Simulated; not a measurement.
`[BH2][Zn][OH]` + `CB(C)O[SiH3]` → `[OH][Zn][O][SiH3]` + `BB(C)C`  (redistribution)

Isolated molecules relaxed with PBE0-D4/def2-TZVP; ΔE leaves out vibrations. CCSD(T)/CBS adds triple-zeta CCSD(T) − MP2 to the extrapolated MP2 energy (def2 sets, frozen cores). Functionals use def2-TZVPP. Scalar relativity is left out up to krypton. Each species was taken in one conformer, which may not be the lowest.

`[BH2][Zn][OH]`:

Cartesian coordinates in Å:
```
B 1.477 0.087 0.147
Zn -0.545 0.092 -0.091
O -2.308 0.214 -0.330
H 2.074 -0.890 0.495
H 2.141 1.064 -0.052
H -2.840 -0.567 -0.170
```

`CB(C)O[SiH3]`:

```xyz
14

C    -0.813   -1.238    0.157
B     0.395   -0.306   -0.235
C     1.682   -0.862   -0.936
O     0.337    1.037    0.021
Si   -0.803    1.991    0.735
H    -0.533   -2.290    0.239
H    -1.571   -1.176   -0.635
H    -1.313   -0.939    1.084
H     1.435   -1.571   -1.732
H     2.329   -0.080   -1.338
H     2.264   -1.436   -0.203
H    -0.312    3.387    0.664
H    -2.102    1.880    0.023
H    -0.994    1.601    2.157
```

`[OH][Zn][O][SiH3]`:

```xyz
8

O    -3.040    0.886    0.758
Zn   -1.484    0.410    0.083
O     0.031    0.046   -0.723
Si    1.589   -0.321   -0.450
H    -3.385    0.303    1.437
H     2.310   -0.390   -1.748
H     2.253    0.703    0.408
H     1.726   -1.638    0.236
```

`BB(C)C`:

Z-matrix (Å, degrees):
```
C
B 1 1.574
H 1 1.092 2 116.2
H 1 1.101 2 105.3 3 -117.4
H 1 1.094 2 112.9 3 127.4
C 2 1.574 1 117.9 3 -157.0
B 2 1.652 1 121.0 3 23.0
H 6 1.101 2 105.3 1 85.5
H 6 1.092 2 116.2 1 -157.1
H 6 1.094 2 112.8 1 -29.7
H 7 1.202 2 122.3 1 86.1
H 7 1.202 2 122.3 1 -93.9
```

| level | ΔE (kJ/mol) | difference from CCSD(T)/CBS |
| --- | --- | --- |
| revPBE-D4 | 92.8 | 7.9 |
| BLYP-D4 | 95.7 | 10.8 |
| r2SCAN-D4 | 90.1 | 5.2 |
| B97M-V | 86.4 | 1.5 |
| PBE0-D4 | 91.0 | 6.1 |
| PBE-QIDH | 86.0 | 1.1 |
| BLYP | 91.3 | 6.4 |
| HF/def2-TZVPP | 79.5 | -5.4 |
| CCSD(T)/def2-TZVPP | 87.7 | 2.8 |
| MP2/CBS(def2) | 84.0 | -0.9 |
| CCSD(T)/CBS | 84.9 | 0 |

Largest T1 diagnostic among the species: 0.017.

Leaving LDA and LC-ωPBE aside and taking each functional with its dispersion term where it has one, the values, not all of them listed here, spread over 11.3 kJ/mol, from PBE-QIDH to ωB97M-V. LDA lies +10.4 kJ/mol from PBE without D4. In def2-TZVPP, CCSD(T) changes the Hartree–Fock value by +8.1 kJ/mol (the triples alone add +2.0 kJ/mol) and MP2 changes it by +7.3 kJ/mol.

CCSD(T)/CBS has its own doubt, a few kJ/mol, so smaller differences from it don't rank the levels.

Wall times of runs on species here (6 to 14 atoms): revPBE-D4/def2-TZVPP single point (4 runs), 1.3 to 4 s each; BLYP-D4/def2-TZVPP single point (4 runs), 1.3 to 4.3 s each; PBE0-D4/def2-TZVPP single point (4 runs), 2 to 6 s each; B97M-V/def2-TZVPP single point (4 runs), 5.5 to 18 s each; PBE0-D4/def2-TZVP relaxation (4 runs), 22 s to 5 min each; CCSD(T)/def2-TZVPP single point (2 runs), 5.7 to 7.3 min each. They ran on 2 to 4 threads of Arm Neoverse V1 or Arm Neoverse V2 (where recorded). Some hosts were shared, and the program was a development build.
